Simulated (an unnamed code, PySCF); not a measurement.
C4H14B2Si (SMILES CB(C)[SiH2]B(C)C), singlet, at a GFN2-xTB geometry. Base run: PySCF with CASSCF(2,3)/STO-3G.

PySCF was given this input:
```python
from pyscf import gto, scf, mcscf
import numpy

mol = gto.M(
    atom='''
B     1.588296   -0.000180   -0.042323
C     2.297594    0.898342    1.041191
C     2.140013   -1.457128   -0.288728
Si   -0.029012    0.633696   -0.971590
B    -1.588078   -0.004595    0.049644
C    -2.109634    0.793557    1.306122
C    -2.275659   -1.377466   -0.306593
H     1.626540    1.589577    1.548770
H     3.032883    1.521334    0.527320
H     2.847002    0.339188    1.798189
H     2.026544   -1.802984   -1.314762
H     1.556744   -2.145868    0.327304
H     3.181064   -1.595000    0.000818
H    -0.035908    2.109013   -1.125002
H    -0.068838    0.178917   -2.382877
H    -2.029822    1.874592    1.204972
H    -3.133494    0.555944    1.592273
H    -1.482491    0.523977    2.159398
H    -1.603068   -2.102266   -0.762710
H    -2.777414   -1.859190    0.532295
H    -3.048559   -1.178942   -1.052279
''',
    basis='sto-3g',
    charge=0,
    spin=0,
    verbose=3,
)

mf = scf.RHF(mol)
mf.kernel()
mc = mcscf.CASSCF(mf, 3, 2)
mc.fix_spin_(ss=0.0)
mc.kernel()
occ = numpy.linalg.eigvalsh(mc.fcisolver.make_rdm1(mc.ci, mc.ncas, mc.nelecas))[::-1]
ss = mc.fcisolver.spin_square(mc.ci, mc.ncas, mc.nelecas)[0]
print('natural occupations', occ.round(4), ' <S^2>', round(ss, 4))
```

Programs used: unnamed code, PySCF; a row that names a program was run with it.

Variants of this job, named by their change:

```csv
change,ΔE vs base (mEh),natural occupations,<S^2> of the state
base,0.000,1.98 0.01 0.01,0.00
orbitals = fixed (CASCI),8.538,2.00 0.00 0.00,0.00
"active space = 4 electrons, 3 orbitals",___,___,0.00
orbitals = fixed (CASCI); correction = SC-NEVPT2,___,2.00 0.00 0.00,0.00
"code = unnamed; correction = SC-NEVPT2, all electrons",-308.3,-,-
code = unnamed,-6.957,-,-
correction = SC-NEVPT2,___,1.98 0.01 0.01,0.00
fix_spin_ = off,0.000,1.98 0.01 0.01,0.00
"active space = 6 electrons, 8 orbitals",-39.500,1.98 1.97 1.97 0.03 0.02 0.02 0.00 0.00,0.00
solver = newton,0.000,1.98 0.01 0.01,0.00
conv_tol = 1e-5,0.002,1.98 0.01 0.01,0.00
```

Q: Fill in the missing entries.

A: 
- active space = 4 electrons, 3 orbitals, ΔE vs base (mEh): -1.697
- active space = 4 electrons, 3 orbitals, natural occupations: 2.00 1.98 0.02
- orbitals = fixed (CASCI); correction = SC-NEVPT2, ΔE vs base (mEh): -304.2
- correction = SC-NEVPT2, ΔE vs base (mEh): -310.3

Active orbitals are taken around the Fermi level unless the row says otherwise; CASSCF can end in different local minima, and two programs can end on different orbitals. State-averaged rows give the lowest state.
